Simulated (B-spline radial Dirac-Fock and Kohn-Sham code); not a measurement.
**Pu⁶²⁺: eigenvalues, ΔSCF and the reference**

System: plutonium as Pu⁶²⁺ in the configuration [Ar] 3d10 4s2 4p2.

The density-functional columns are spherical, spin-unpolarised Dirac-Kohn-Sham results without Breit or QED terms: −ε is minus the orbital energy of the initial state and ΔSCF the difference of two total energies. The reference in the last column comes from multi-electron Dirac-Fock with separately optimised hole states, Breit and Lamb-shift corrections added in first order. All numbers are from a radial finite-basis atomic code, in eV; a selection of levels is shown. For the 1s level of heavy atoms much of the gap between ΔSCF and the reference is the Breit and QED part, -794.4 eV here; for other levels the error of the functional can be larger.

```tsv
level	LDA −ε	LDA ΔSCF	Dirac-Fock
K	125625.4	126468.0	125674.4
L1	26717.8	26913.6	26937.1
L2	25966.1	26211.8	26105.2
L3	21692.2	21889.1	21876.8
M1	9421.1	9502.0	9559.7
M2	9084.8	9171.0	9192.8
M3	8052.6	8129.2	8160.8
M4	7532.2	7620.9	7612.3
M5	7321.3	7406.9	7405.1
N1	4627.8	4669.2	4654.7
N2,3	4237.9	4277.7	4267.1
```

Values without a named source are computed, but for edge energies of neutral atoms, which are taken from tables.
